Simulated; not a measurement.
Mt I, configuration [Rn] 5f14 6d7 7d2 (a chosen configuration; the ground configuration is not known).

All-electron calculation, Dirac Kohn-Sham, PBE, spin-unpolarised, spherical densities, point nucleus; open shells fill j = l - 1/2 first. Program: a radial shooting solver on a logarithmic mesh with Libxc functionals.

Energy parts (hartree):
total: -44066.9783
kinetic: 62241.4780
electron-nucleus: -121447.3008
Hartree: 15805.7727
exchange-correlation: -666.9282

Orbitals (lengths in bohr, moments of r in powers of bohr; <r^-3> diverges for s and p1/2; r(90%) holds 90 % of the orbital's charge):
\begin{tabular}{lrrrrrrr}
orbital & occ. & eigenvalue (hartree) & <r^-3> & <r^2> & r(90%) & <r> & small-component weight \\ \hline
1s1/2 & 2 & -6576.117 & - & 0.0001531 & 0.0195 & 0.01026 & 1.95e-01 \\
2s1/2 & 2 & -1318.731 & - & 0.002190 & 0.0681 & 0.04220 & 4.76e-02 \\
2p1/2 & 2 & -1276.160 & - & 0.001438 & 0.0578 & 0.03314 & 4.77e-02 \\
2p3/2 & 4 & -933.0143 & 66660 & 0.002592 & 0.0751 & 0.04605 & 3.67e-02 \\
3s1/2 & 2 & -350.3811 & - & 0.01444 & 0.166 & 0.1116 & 1.66e-02 \\
3p1/2 & 2 & -331.5115 & - & 0.01274 & 0.159 & 0.1037 & 1.66e-02 \\
3p3/2 & 4 & -249.0201 & 17880 & 0.01874 & 0.190 & 0.1268 & 1.33e-02 \\
3d3/2 & 4 & -222.1700 & 3232 & 0.01375 & 0.169 & 0.1082 & 1.32e-02 \\
3d5/2 & 6 & -207.6698 & 2203 & 0.01528 & 0.177 & 0.1145 & 1.25e-02 \\
4s1/2 & 2 & -98.51703 & - & 0.06519 & 0.344 & 0.2399 & 6.42e-03 \\
4p1/2 & 2 & -89.71405 & - & 0.06379 & 0.343 & 0.2362 & 6.30e-03 \\
4p3/2 & 4 & -66.47762 & 5169 & 0.08825 & 0.402 & 0.2786 & 5.04e-03 \\
4d3/2 & 4 & -53.53375 & 909.3 & 0.08423 & 0.399 & 0.2704 & 4.81e-03 \\
4d5/2 & 6 & -49.69439 & 598.2 & 0.09126 & 0.415 & 0.2818 & 4.55e-03 \\
4f5/2 & 6 & -32.67716 & 161.1 & 0.07907 & 0.399 & 0.2616 & 4.19e-03 \\
4f7/2 & 8 & -31.56114 & 146.7 & 0.08219 & 0.406 & 0.2669 & 4.08e-03 \\
5s1/2 & 2 & -24.90949 & - & 0.2556 & 0.673 & 0.4778 & 2.38e-03 \\
5p1/2 & 2 & -21.11725 & - & 0.2680 & 0.693 & 0.4882 & 2.26e-03 \\
5p3/2 & 4 & -14.62896 & 1434 & 0.3688 & 0.812 & 0.5732 & 1.75e-03 \\
5d3/2 & 4 & -9.31895 & 225.0 & 0.4233 & 0.882 & 0.6110 & 1.51e-03 \\
5d5/2 & 6 & -8.39183 & 144.8 & 0.4604 & 0.920 & 0.6373 & 1.41e-03 \\
5f5/2 & 6 & -2.23677 & 27.06 & 0.6921 & 1.17 & 0.7685 & 9.67e-04 \\
5f7/2 & 8 & -2.05650 & 24.10 & 0.7288 & 1.20 & 0.7881 & 9.26e-04 \\
6s1/2 & 2 & -4.45171 & - & 1.114 & 1.41 & 0.9994 & 6.65e-04 \\
6p1/2 & 2 & -3.17259 & - & 1.310 & 1.54 & 1.081 & 5.66e-04 \\
6p3/2 & 4 & -1.94043 & 251.6 & 1.976 & 1.90 & 1.327 & 3.76e-04 \\
6d3/2 & 4 & -0.58690 & 22.54 & 3.725 & 2.70 & 1.797 & 1.99e-04 \\
6d5/2 & 3 & -0.49821 & 13.43 & 4.280 & 2.90 & 1.924 & 1.72e-04 \\
7d3/2 & 2 & -0.04429 & 0.8061 & 61.38 & 10.9 & 7.357 & 9.87e-06 \\
7d5/2 & 0 & -0.04097 & 0.5335 & 66.23 & 11.3 & 7.651 & 9.36e-06 \\
\end{tabular}

The highest occupied level is 7d3/2 at -1.205 eV. The density falls to 0.001 e/bohr^3 at r = 4.75 bohr.

The run behind this took 0.24 s (wall time) on one thread (processor not recorded).
